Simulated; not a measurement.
Computed with an electronic-structure code.

C$_{8}$H$_{16}$ (`C[C@@H]1CCC[C@H](C)C1`) at its PBE0-D4/def2-TZVP geometry, where that method's forces vanish. Charge 0, multiplicity 1.

| atom | x (Å) | y (Å) | z (Å) |
| --- | --- | --- | --- |
| C1 | -0.9275 | 1.5397 | -1.1498 |
| C2 | -1.2812 | 0.6365 | 0.0266 |
| C3 | -0.5454 | 1.0456 | 1.3036 |
| C4 | 0.9154 | 0.6168 | 1.2961 |
| C5 | 1.0361 | -0.8891 | 1.1075 |
| C6 | 0.3618 | -1.3732 | -0.1772 |
| C7 | 1.1968 | -1.0593 | -1.4136 |
| C8 | -1.0807 | -0.8593 | -0.2406 |
| H9 | -1.3953 | 1.1866 | -2.0726 |
| H10 | 0.1467 | 1.5989 | -1.3295 |
| H11 | -1.2815 | 2.5577 | -0.9652 |
| H12 | -2.3542 | 0.7749 | 0.2073 |
| H13 | -0.6278 | 2.1278 | 1.4494 |
| H14 | -1.0401 | 0.5769 | 2.1634 |
| H15 | 1.3949 | 0.9138 | 2.2335 |
| H16 | 1.4582 | 1.1409 | 0.5021 |
| H17 | 0.5634 | -1.3850 | 1.9644 |
| H18 | 2.0877 | -1.1942 | 1.1129 |
| H19 | 0.2962 | -2.4667 | -0.1214 |
| H20 | 1.4489 | -0.0013 | -1.4964 |
| H21 | 0.6689 | -1.3428 | -2.3280 |
| H22 | 2.1379 | -1.6154 | -1.3862 |
| H23 | -1.6534 | -1.4045 | 0.5195 |
| H24 | -1.5258 | -1.1252 | -1.2059 |

Problem. For each bond, give half the difference of the two atoms' forces along it (eV/Å; positive pushes the atoms apart) under PBE-D4, r2SCAN-D4, B3LYP-D4, ωB97M-V in def2-TZVPP. (Estimate.)

Solution. The calculation gave: 
```csv
bond,length (Å),PBE-D4,r2SCAN-D4,B3LYP-D4,ωB97M-V
C1–C2,1.525,0.00,0.09,0.15,0.13
C1–H10,1.091,0.12,-0.04,-0.08,-0.08
C2–C3,1.530,0.03,0.07,0.12,0.08
C3–C4,1.522,0.02,0.09,0.16,0.14
C3–H14,1.097,0.11,-0.04,-0.10,-0.09
C4–C5,1.522,0.02,0.09,0.16,0.14
C4–H16,1.095,0.11,-0.05,-0.11,-0.11
C5–H17,1.097,0.11,-0.04,-0.10,-0.09
C6–H19,1.097,0.10,-0.06,-0.15,-0.13
C7–H20,1.091,0.12,-0.04,-0.08,-0.08
C7–H21,1.093,0.10,-0.03,-0.07,-0.06
C7–H22,1.094,0.10,-0.03,-0.07,-0.07
C8–H23,1.097,0.10,-0.04,-0.11,-0.08
C8–H24,1.096,0.10,-0.05,-0.13,-0.09
```

B3LYP here is the variant with VWN-RPA as its local correlation; programs differ in this.

Wall times of runs on this molecule (24 atoms): PBE-D4/def2-TZVPP single point, 4.1 s; PBE0-D4/def2-TZVPP single point, 4.5 s; wB97M-V/def2-TZVPP single point, 4.6 s; B3LYP-D4/def2-TZVPP single point, 5.5 s; r2SCAN-D4/def2-TZVPP single point, 5.5 s; PBE0-D4/def2-TZVP relaxation, 7.5 s. They ran on one NVIDIA H100 GPU, with 4 threads of AMD EPYC 7R13. The hosts and some GPUs were shared, and the program was a development build.
